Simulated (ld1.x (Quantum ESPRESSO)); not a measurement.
## Building the TM potential for uranium (U) (PBE, non-relativistic).

ld1.x (Quantum ESPRESSO) 7.5 was run on this input:

```
&input
   title='U', zed=92., rel=0, dft='PBE', iswitch=3,
   config='[Rn] 5f3 6d1 7s2 7p0',
   nld=4, rlderiv=4.05, eminld=-5.0, emaxld=5.0, deld=0.02
 /
 &inputp
   pseudotype=2, tm=.true., lloc=1,
   nlcc=.false.,
   file_pseudopw='U.UPF', file_wfcaegen='ae.wfc', file_wfcncgen='nc.wfc', file_beta='beta', file_chi='chi'
 /
4
6S  1  0   2.00   0.00  2.30  2.30  0.0
6D  3  2   1.00   0.00  3.75  3.75  0.0
5F  4  3   3.00   0.00  1.15  1.15  0.0
6P  2  1   6.00   0.00  3.25  3.25  0.0
 &test
   configts(1)='5f3 6s2 6p6 6d1 7s2 7p0'
 /
```

Command:

```bash
ld1.x < U.in > U.out
```

Output (shortened: banner, matrices, multipoles, cross overlaps and the repeated all-electron block are left out):

```
Program LD1 v.7.5
     --------------------------- All-electron run ----------------------------

     U

     atomic number is 92.00
     dft =PBE   lsd =0 sic =0 latt =0  beta=0.20 tr2=1.0E-14
     Exchange-correlation= PBE
                           (   1   4   3   4   0   0   0)
     mesh =1291 r(mesh) =  99.80432 a.u. xmin = -7.00 dx = 0.01250
     1 Ry =  13.60569312 eV

     n l     nl                  e(Ry)          e(Ha)          e(eV)
     1 0     1S 1( 2.00)     -7383.1262     -3691.5631   -100452.5495
     2 0     2S 1( 2.00)     -1280.1458      -640.0729    -17417.2703
     2 1     2P 1( 6.00)     -1238.4810      -619.2405    -16850.3931
     3 0     3S 1( 2.00)      -322.3667      -161.1834     -4386.0230
     3 1     3P 1( 6.00)      -302.0005      -151.0002     -4108.9258
     4 0     4S 1( 2.00)       -81.1557       -40.5779     -1104.1802
     4 1     4P 1( 6.00)       -71.7645       -35.8823      -976.4063
     3 2     3D 1(10.00)      -263.9586      -131.9793     -3591.3394
     5 0     5S 1( 2.00)       -17.6698        -8.8349      -240.4095
     5 1     5P 1( 6.00)       -14.0479        -7.0240      -191.1319
     4 2     4D 1(10.00)       -54.2626       -27.1313      -738.2803
     6 0     6S 1( 2.00)        -2.6416        -1.3208       -35.9408
     5 2     5D 1(10.00)        -7.7329        -3.8665      -105.2116
     4 3     4F 1(14.00)       -30.0344       -15.0172      -408.6387
     6 1     6P 1( 6.00)        -1.6374        -0.8187       -22.2775
     5 3     5F 1( 3.00)        -0.7226        -0.3613        -9.8308
     6 2     6D 1( 1.00)        -0.2765        -0.1383        -3.7625
     7 0     7S 1( 2.00)        -0.2524        -0.1262        -3.4341
     7 1     7P 1( 0.00)        -0.1047        -0.0523        -1.4240

     final scf error:  8.7E-15 reached in  39 iterations

     Etot =  -51336.835708 Ry,  -25668.417854 Ha, -698473.232546 eV

     Ekin =   51326.438289 Ry,   25663.219145 Ha,  698331.768461 eV
     Encl = -121776.786337 Ry,  -60888.393168 Ha,-1656857.584406 eV
     Eh   =   19983.713611 Ry,    9991.856805 Ha,  271892.274849 eV
     Exc  =    -870.201271 Ry,    -435.100636 Ha,  -11839.691451 eV

     normalization and overlap integrals

     s(1S/1S) =  1.000000  <r> =   0.0164  <r2> =    0.0004  r(max) =   0.0109
     s(2S/2S) =  1.000000  <r> =   0.0688  <r2> =    0.0055  r(max) =   0.0588
     s(2P/2P) =  1.000000  <r> =   0.0580  <r2> =    0.0041  r(max) =   0.0458
     s(3S/3S) =  1.000000  <r> =   0.1713  <r2> =    0.0334  r(max) =   0.1597
     s(3P/3P) =  1.000000  <r> =   0.1625  <r2> =    0.0305  r(max) =   0.1500
     s(4S/4S) =  1.000000  <r> =   0.3657  <r2> =    0.1503  r(max) =   0.3467
     s(4P/4P) =  1.000000  <r> =   0.3652  <r2> =    0.1509  r(max) =   0.3467
     s(3D/3D) =  1.000000  <r> =   0.1408  <r2> =    0.0231  r(max) =   0.1169
     s(5S/5S) =  1.000000  <r> =   0.7564  <r2> =    0.6384  r(max) =   0.7158
     s(5P/5P) =  1.000000  <r> =   0.7892  <r2> =    0.6978  r(max) =   0.7432
     s(4D/4D) =  1.000000  <r> =   0.3615  <r2> =    0.1500  r(max) =   0.3339
     s(6S/6S) =  1.000000  <r> =   1.6887  <r2> =    3.1819  r(max) =   1.5345
     s(5D/5D) =  1.000000  <r> =   0.8793  <r2> =    0.8767  r(max) =   0.8011
     s(4F/4F) =  1.000000  <r> =   0.3487  <r2> =    0.1419  r(max) =   0.2839
     s(6P/6P) =  1.000000  <r> =   1.9006  <r2> =    4.0602  r(max) =   1.6959
     s(5F/5F) =  1.000000  <r> =   1.3062  <r2> =    2.0717  r(max) =   0.9908
     s(6D/6D) =  1.000000  <r> =   2.9685  <r2> =   10.4420  r(max) =   2.2608
     s(7S/7S) =  1.000000  <r> =   4.6921  <r2> =   24.8034  r(max) =   4.0682
     s(7P/7P) =  1.000000  <r> =   6.0810  <r2> =   42.1169  r(max) =   5.0948

     ------------------------ End of All-electron run ------------------------

     --------------------- Generating NC pseudopotential ---------------------

      Generating local pot.: lloc=1, matching radius rcloc =   3.2500

      Wfc   6S  rcut= 2.289  Using Troullier-Martins method

      Wfc   6D  rcut= 3.774  Using Troullier-Martins method

      Wfc   5F  rcut= 1.137  Using Troullier-Martins method

     ------------------- End of pseudopotential generation -------------------

     Computing logarithmic derivative in   4.04298

       Warning: n=4, l=3 expected 0 nodes, found 1
       Setting wfc to zero for this iteration
       (This warning will only be printed once per wavefunction)

       Warning: n=1, l=0 expected 0 nodes, found 1
       Setting wfc to zero for this iteration
       (This warning will only be printed once per wavefunction)

       Warning: n=3, l=1 expected 1 nodes, found 0
       Setting wfc to zero for this iteration
       (This warning will only be printed once per wavefunction)

     Computing logarithmic derivative in   4.04298
     Computing the partial wave expansion
     R is outside the sphere for l=    0 j= 0.00
       no projector for channel:   1
     R is outside the sphere for l=    2 j= 0.00
     R is outside the sphere for l=    3 j= 0.00

     ---------------------- Testing the pseudopotential ----------------------

     U

     atomic number is 92.00   valence charge is 14.00
     dft =PBE   lsd =0 sic =0 latt =0  beta=0.20 tr2=1.0E-14
     mesh =1291 r(mesh) =  99.80432 xmin = -7.00 dx = 0.01250

     n l     nl             e AE (Ry)        e PS (Ry)    De AE-PS (Ry)
     4 3     5F   1( 3.00)       -0.72255       -0.72255       -0.00000
     1 0     6S   1( 2.00)       -2.64160       -2.64160        0.00000
     2 1     6P   1( 6.00)       -1.63737       -1.63737       -0.00000
     3 2     6D   1( 1.00)       -0.27654       -0.27654       -0.00000
     2 0     7S   1( 2.00)       -0.25241       -0.26175        0.00935  !
     3 1     7P   1( 0.00)       -0.10466       -0.10466        0.00000

     eps = 8.6E-16  iter = 17

     Etot =  -51336.835708 Ry,  -25668.417854 Ha, -698473.232546 eV
     Etotps =  -100.062047 Ry,     -50.031024 Ha,   -1361.413510 eV

     Ekin =      53.517506 Ry,      26.758753 Ha,     728.142767 eV
     Encl =    -197.781181 Ry,     -98.890591 Ha,   -2690.950056 eV
     Ehrt =      85.512214 Ry,      42.756107 Ha,    1163.452936 eV
     Ecxc =     -11.759203 Ry,      -5.879602 Ha,    -159.992108 eV
     Epseu=     -29.551383 Ry,     -14.775691 Ha,    -402.067048 eV

     ---------------------- End of pseudopotential test ----------------------
```

Generation and configuration tests took about 3.3 s on one core of a shared server CPU.
